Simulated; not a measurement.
Reactions of C3H10OSi, SMILES `COC[SiH2]C`.

Calculated with an electronic-structure code (gas phase, PBE0-D4/def2-TZVP geometries, no zero-point term in ΔE). CCSD(T)/CBS is the MP2 limit (def2-TZVPP, def2-QZVPP) plus CCSD(T) − MP2 in def2-TZVPP, frozen cores. This one scheme is used for every species. Functionals use def2-TZVPP. B3LYP here is the variant with VWN-RPA as its local correlation; programs differ in this. No spin–orbit coupling; open shells (•) take unrestricted orbitals. def2 core potentials past Kr. For Ga, Sn outer-core shells are correlated without core-valence functions, which leaves a few kJ/mol of doubt a bond. Scalar relativity is left out up to krypton. Each species was taken in one conformer, which may not be the lowest.

```csv
reaction,B3LYP-D4 (kJ/mol),CCSD(T)/CBS(def2) (kJ/mol)
`COC[SiH2]C` → `CCC[SiH2]O`,-182,-196
`COC[SiH2]C` → `C[SiH](C)CO`,-76,-85
`COC[SiH2]C` → `COC` + `C[SiH]`,209,214
`COC[SiH2]C` + `[NH2][SnH3]` → `C[SiH2][NH][SnH3]` + `COC`,-82,-86
`COC[SiH2]C` + `[PH2][GaH2]` → `COC[SiH2]P` + `[CH3][GaH2]`,37,33
`COC[SiH2]C` → `COCC[SiH3]`,19,15
`COC[SiH2]C` + HCl → `C[SiH2]Cl` + `COC`,-121,-122
`COC[SiH2]C` + H₂O → `COC[SiH2]O` + CH₄,-100,-95
`COC[SiH2]C` → `[CH2]OC`• + `C[SiH2]`•,322,345
`COC[SiH2]C` + H–F → `COC[SiH2]F` + CH₄,-142,-135
```

Largest T1 diagnostic: 0.016, for `[CH2]OC`•.

Wall-clock times of runs on species here (2 to 15 atoms): CCSD(T)/def2-QZVPP single point (5 runs), 0.75 s to 3.9 min each on 2 threads; PBE0-D4/def2-TZVP vibrational analysis (15 runs), 0.8 s to 5 min each on 2 to 4 threads. They ran on various Arm Neoverse and Intel Xeon processors (where recorded). Some hosts were shared, so the times are rough. The program was a development build.
